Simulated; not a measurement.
The numbers below are computed, except where a source is named.
Species: Rg0.25+. Configuration: [Rn] 5f14 6d10 7s(up 0.75, down 0) (fractional occupations, a model configuration). Level of theory: scalar-relativistic Kohn-Sham, r2SCAN, spin-polarised, spherical densities, finite nucleus; meta-GGA in the generalised Kohn-Sham scheme; Fermi nuclear charge, rms radius 6.05 fm (estimated from 0.836 A^(1/3) + 0.57 fm) (a radial shooting solver on a logarithmic mesh with Libxc functionals).

Normalised radial functions P(r) = r R(r), r in bohr:

```
   r/bohr * 6d up (the largest magnitude, 0.797, reaches the edge; | marks zero)
 0.001338                             *
 0.001829                             *
 0.002498                             *
 0.003413                             *
 0.004662                             *
  0.00637                             *
 0.008702                             *
  0.01189                             *
  0.01624                             |*
  0.02219                             | *
  0.03031                             |  *
  0.04141                             |    *
  0.05657                             |      *
  0.07729                             |     *
   0.1056                             |  *
   0.1442                         *   |
   0.1971                    *        |
   0.2692                        *    |
   0.3649                             |      *
   0.4985                             |             *
    0.681                             |  *
   0.9303              *              |
    1.271  *                          |
    1.736   *                         |
    2.372           *                 |
    3.241                   *         |
    4.427                         *   |
    6.048                            *|
    8.263                             *
```

6d up: eigenvalue -8.791 eV, 3 radial nodes at r = 0.120, 0.306, 0.723 bohr, <r> = 1.84 bohr, 90 % of the charge inside 2.84 bohr.

The calculation behind this took 0.36 s of wall time on one thread (processor not recorded).
